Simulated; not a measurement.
CH13N2OSi3, doublet: at the end structure of a reaction step.

in.yaml

```yaml
crystal:
  periodic: [false, false, false]
  atoms:
    - {symbol: Si, position_ang: [-0.229194, -1.602579, 0.967514]}
    - {symbol: N, position_ang: [1.113786, 0.603966, -1.723120]}
    - {symbol: Si, position_ang: [-0.212189, 1.676891, -1.642520]}
    - {symbol: N, position_ang: [-0.528807, 0.053129, 1.323205]}
    - {symbol: Si, position_ang: [0.504859, 1.101963, 2.245669]}
    - {symbol: C, position_ang: [-1.304051, -2.142759, -0.464183]}
    - {symbol: H, position_ang: [1.392019, -0.003508, -0.967815]}
    - {symbol: O, position_ang: [1.391892, -1.594792, 0.582419]}
    - {symbol: H, position_ang: [1.468167, 0.297333, -2.611965]}
    - {symbol: H, position_ang: [-1.561142, 1.040592, -1.515860]}
    - {symbol: H, position_ang: [-0.085801, 2.613809, -0.493595]}
    - {symbol: H, position_ang: [-0.215115, 2.449107, -2.914248]}
    - {symbol: H, position_ang: [-1.450548, 0.407469, 1.112731]}
    - {symbol: H, position_ang: [-0.320034, 2.236673, 2.735001]}
    - {symbol: H, position_ang: [1.634556, 1.633777, 1.442559]}
    - {symbol: H, position_ang: [1.072251, 0.361322, 3.403788]}
    - {symbol: H, position_ang: [-1.070476, -1.529920, -1.340284]}
    - {symbol: H, position_ang: [-1.129162, -3.192530, -0.707387]}
    - {symbol: H, position_ang: [-2.362682, -2.024307, -0.221098]}
    - {symbol: H, position_ang: [1.891471, -2.385638, 0.789087]}
basis:
  gaussian: {orbitals: def2-SVP}
magnetization: {spin_polarized: true, initial_magnetization: 1}
hamiltonian: {xc: pbe0, dispersion: d4}
```

Command:

```bash
dft run in.yaml --threads 4 --pin off --events-out ev --progress --plain --max-ram 46080MiB --backend cpu
```

The run's output:

```
Functional definition: PBE0
  name "PBE0"
  cite "Adamo & Barone, J. Chem. Phys. 110, 6158 (1999) doi:10.1063/1.478522"
  cite "Perdew, Burke & Ernzerhof, Phys. Rev. Lett. 77, 3865 (1996) doi:10.1103/PhysRevLett.77.3865"
  parent pbe
  parameter a = 0.25
  parameter kappa = 0.804
  parameter beta = 0.06672455060314922
  exchange = (1 - a)*pbe_x(kappa = kappa, mu = beta*pi^2/3) + a*exact_x
  correlation = pbe_c(beta = beta)
1731 factors; integrals over basis functions are off by at most 1.3e-3 eV
mean field evaluation 1: about -29865.9900 eV, gradient 6.2e1 eV
mean field evaluation 2: about -29849.0433 eV, gradient 8.5e1 eV
mean field evaluation 4: about -29881.0248 eV, gradient 4.1e0 eV
mean field evaluation 8: about -29881.2746 eV, gradient 3.1e-1 eV
mean field evaluation 16: about -29881.2751 eV, gradient 4.2e-4 eV
mean field -29881.27508922 eV, -1098.1166052733 hartree, gradient 4.4e-5 eV, S^2 0.751558; 0 other end points of the search recorded, 0 dependent functions left out
reference -29881.27512754 eV, -1098.1166066813 hartree; 42, 41 occupied and 133, 134 virtual orbitals, 1731 factors
Total energy: -29881.78547147 eV, -1098.1353614749 hartree
```

The lines “mean field evaluation” count trial sets of orbitals through the whole run, from several starts and some on an approximate energy, so they need not fall steadily or lie above the final value.

The run took 4.7 s on 4 CPU threads of an AMD EPYC 7R13 (shared host), with 1.1 GiB of host memory at its peak.
